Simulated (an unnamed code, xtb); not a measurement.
PBE against B3LYP (VWN5) for GeH2Cl2, multiplicity 1. Each level is taken at its own relaxed geometries (xtb for GFN2-xTB; the unnamed code for the rest; where no basis is named, def2-TZVP; correlated levels with the program's default frozen cores; DFT functionals carry a dispersion term only where D3 is named).

The structure compared is the lowest at B3LYP (VWN5) among those that both levels reach and that pass the checks made (modes over 15 cm⁻¹, clear bonding, no singlet with degenerate open orbitals and, where defined, T1 under 0.022 for singlets or 0.03 for open shells and <S²> within 0.1 of the pure value). Its geometry at B3LYP (VWN5):

```xyz
5

Ge     0.1251     0.1251     0.0273
H      1.2610     0.3698    -0.9688
H      0.1253     1.0166     1.2714
Cl    -1.7484     0.4208    -1.0077
Cl     0.2368    -1.9323     0.6779
```
Charge 0, spin multiplicity 1.

```tsv
quantity	GFN2-xTB	PBE	B3LYP (VWN5)	MP2
C2v saddle (square planar, trans Cl/H, Cl/H; mode on H atoms) above the C2v minimum (kcal/mol)	43.8	…	61.6	-
mean Cl–Ge bond (Å)	2.097	…	2.161	2.135
mean Ge–H bond (Å)	1.513	…	1.530	1.519
highest mode (cm⁻¹)	1891	…	2184	2279
harmonic zero-point energy (kcal/mol)	10.18	…	11.59	12.15
```

### Question
Estimate the withheld PBE values from the levels shown.

### Answer

- C2v saddle (square planar, trans Cl/H, Cl/H; mode on H atoms) above the C2v minimum (kcal/mol), PBE: 57.8
- mean Cl–Ge bond (Å), PBE: 2.161
- mean Ge–H bond (Å), PBE: 1.541
- highest mode (cm⁻¹), PBE: 2128
- harmonic zero-point energy (kcal/mol), PBE: 11.25

PBE − B3LYP (VWN5): C2v saddle (square planar, trans Cl/H, Cl/H; mode on H atoms) above the C2v minimum (kcal/mol) -3.8; mean Cl–Ge bond (Å) 0.000; mean Ge–H bond (Å) +0.010; highest mode (cm⁻¹) -56; harmonic zero-point energy (kcal/mol) -0.34.

A dash: that level gave no like point that passes the checks.

Energy differences are electronic, without zero-point terms. The ab initio and DFT runs are restricted. MP2 started from a stationary point reached with B3LYP (VWN5)/def2-TZVP. Only some starts were tried; other isomers or loose complexes may lie lower. Modes are matched by rank, not by symmetry. 

B3LYP (VWN5) is itself an approximate functional, so these are differences between two approximations. Differences are taken before rounding.
Bonds are judged by distance (1.2 times the sum of covalent radii, 1.32 for bridging hydrogen, 1.5 where pieces are held stiffly; atoms across a flat four-ring of two O, N, S or halogen bridges, and doubly bridged s-block atoms, are not joined).
